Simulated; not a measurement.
CH₇AlBNOSi. Total charge 0; spin multiplicity 1. The bonds changed during the relaxation, so this is another structure than the one it started from. All single points use the PBE0-D4/def2-TZVP geometry. It is one conformer, not always the lowest.

```xyz
13

B     0.618   -0.706   -1.764
C    -0.181    0.481   -1.778
N    -0.654    1.548   -1.303
Al    0.563    1.054    0.121
Si   -0.552   -0.201    1.910
O     0.079   -1.731    2.067
H     1.699   -0.689   -2.270
H     0.100   -1.711   -1.368
H    -1.339    2.113   -1.794
H     1.888    1.915    0.052
H    -2.020   -0.265    1.617
H    -0.411    0.408    3.260
H     0.212   -2.216    1.251
```

Q: What is the dipole moment at B3LYP/def2-TZVPP? (Best estimate.)

A: the program gave: 3.20 D, with components (-1.53, 2.00, -1.97) D in this frame, pointing from negative to positive charge.

Q: And with PBE, r2SCAN, ωB97M-V? (An estimate is asked.)

A: The calculation gave: PBE 3.16 D, r2SCAN 3.23 D, ωB97M-V 3.25 D.

Q: Give the Mulliken charges with B3LYP, PBE, ωB97M-V in def2-TZVPP. (An estimate is asked.)

A: Computed: 
```
atom  B3LYP    PBE  ωB97M-V
  B1  -0.32  -0.32    -0.41
  C2   0.14   0.14     0.15
  N3  -0.19  -0.14    -0.17
 Al4   0.34   0.29     0.30
 Si5   0.32   0.24     0.22
  O6  -0.39  -0.35    -0.38
  H7   0.05   0.04     0.10
  H8   0.03   0.02     0.08
  H9   0.17   0.19     0.15
 H10  -0.15  -0.13    -0.11
 H11  -0.11  -0.10    -0.07
 H12  -0.08  -0.07    -0.04
 H13   0.18   0.19     0.18
```

B3LYP here is the variant with VWN-RPA as its local correlation; programs differ in this.

Wall-clock times of runs on this molecule (13 atoms): PBE0-D4/def2-TZVPP single point, 3.9 s; B97M-V/def2-TZVPP single point, 11 s; wB97M-V/def2-TZVPP single point, 15 s; PBE0-D4/def2-TZVP relaxation, 94 s; PBE0-D4/def2-TZVP vibrational analysis, 3.8 min. They ran on 4 threads of Arm Neoverse V2. The hosts were shared with other jobs. The program was a development build.
